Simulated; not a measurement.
`[SiH3]O[Si]Br` + CH₃SH → `CS[Si]O[SiH3]` + HBr at 700 K and 1 bar (ligand exchange at the Si–Br bond).

Computed with an electronic-structure code on PBE0-D4/def2-TZVP structures; ΔE is electronic, products minus reactants. CBS: MP2 limit from def2 TZ/QZ plus the TZ coupled-cluster correction, frozen cores. This one scheme is used for every species. For Br outer-core shells are correlated without core-valence functions, which leaves a few kJ/mol of doubt a bond. Scalar relativity is left out up to krypton. Each species was taken in one conformer, which may not be the lowest.

```csv
species,CCSD(T)/CBS energy (Eh),H − E (kJ/mol),S (J/(mol·K))
`[SiH3]O[Si]Br`,-3228.55316,145.1,444.5
CH₃SH,-438.22835,160.2,309.0
`CS[Si]O[SiH3]`,-1092.84576,269.7,525.6
HBr,-2573.91920,36.5,223.7
```

H − E and S are ideal-gas, rigid-rotor, harmonic terms from PBE0-D4/def2-TZVP, for one conformer and one mirror image of each species. 1 Eh = 2625.50 kJ/mol, R = 8.31446 J/(mol·K).

**Question.** By hand: ΔE, ΔH, ΔS and ΔG.

**Answer.** ΔE = (-1092.84576) + (-2573.91920) − (-3228.55316) − (-438.22835) = 0.01655 Eh = 43.5 kJ/mol. Δ(H − E) = 269.7 + 36.5 − 145.1 − 160.2 = 0.9, so ΔH = 44.4 kJ/mol. ΔS = 525.6 + 223.7 − 444.5 − 309.0 = -4.2 J/(mol·K). ΔG = 44.4 − 700 × (-4.2)/1000 = 47.3 kJ/mol.

**Question.** By hand: the equilibrium constant, and the temperature at which ΔG would vanish if ΔH and ΔS stayed fixed.

**Answer.** log₁₀ K = −ΔG/(RT ln 10) = -3.5. ΔH and −TΔS have one sign here, so there is no such temperature.

The number of gas molecules stays the same, so ΔS is small and ΔH decides. A doubt of 5 kJ/mol in ΔE shifts log₁₀ K by 0.4 here. Other conformers and mirror images would add mixing entropy, several J/(mol·K) or more a flexible species. Modes under 60 cm⁻¹, often nearly free rotors, make the harmonic entropy too high. These are equilibria of isolated gas molecules and say nothing of rates. Largest T1 diagnostic: 0.014 (customary marks: 0.02 for closed shells, 0.045 for open ones).

ΔS is within the doubt of such terms, so its sign, and with it that verdict, could turn.

Wall times of runs on species here (2 to 11 atoms): PBE0-D4/def2-TZVP relaxation (4 runs), 2.5 to 46 s each; PBE0-D4/def2-TZVP vibrational analysis (4 runs), 3.5 s to 2.3 min each. They ran on 2 to 4 threads of various AMD EPYC and Intel Xeon processors (where recorded). Some hosts were shared with other jobs. The program was a development build.
